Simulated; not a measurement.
Computed with an electronic-structure code on PBE0-D4/def2-TZVP structures; ΔE is electronic, products minus reactants. CCSD(T)/CBS adds triple-zeta CCSD(T) − MP2 to the extrapolated MP2 energy (def2 sets, frozen cores). This one scheme is used for every species. For Se outer-core shells are correlated without core-valence functions, which leaves a few kJ/mol of doubt a bond. Scalar relativity is left out up to krypton. Each species was taken in one conformer, which may not be the lowest.

`O[SiH2][Se][SiH3]` + fluoromethane → `FC[Se][SiH3]` + silanol  (formal exchange of groups at the Se–Si bond)

```tsv
level	ΔE (kcal/mol)
SCS-MP2/def2-TZVPP	28.2
SCS-MP2/def2-QZVPP	29.0
HF/CBS(def2)	28.9
MP2/CBS(def2)	30.8
```

(1) What does CCSD(T)/CBS give? (Estimate.)

Largest T1 diagnostic among the species: 0.011.

Results:

(1) The calculation gave: +29.5 kcal/mol. The listed levels differ from it by -1.3, -0.5, -0.6, 1.3 kcal/mol.

The D4 term adds +1.2 kcal/mol with B3LYP and +0.7 kcal/mol with PBE0; it sums over pairs of atoms, weighted by their polarisabilities, and B3LYP, whose exchange is more repulsive, gets the larger term. From PBE to PBE0 (25 % exact exchange), in def2-TZVPP and without D4, ΔE moves by +1.6 kcal/mol.

B3LYP here is the variant with VWN-RPA as its local correlation; programs differ in this.

CCSD(T)/CBS has its own doubt, a few kJ/mol and more with outer-core shells, so smaller differences from it don't rank the levels.

Wall-clock times of runs on species here (5 to 10 atoms): PBE0-D4/def2-TZVPP single point (4 runs), 0.55 to 2.7 s each; CCSD(T)/def2-TZVPP single point (4 runs), 1.5 to 86 s each. They ran on 2 to 4 threads of AMD EPYC 7B13 or Intel Xeon at 2.6 GHz (where recorded). Some hosts were shared, so the times are rough. The program was a development build.
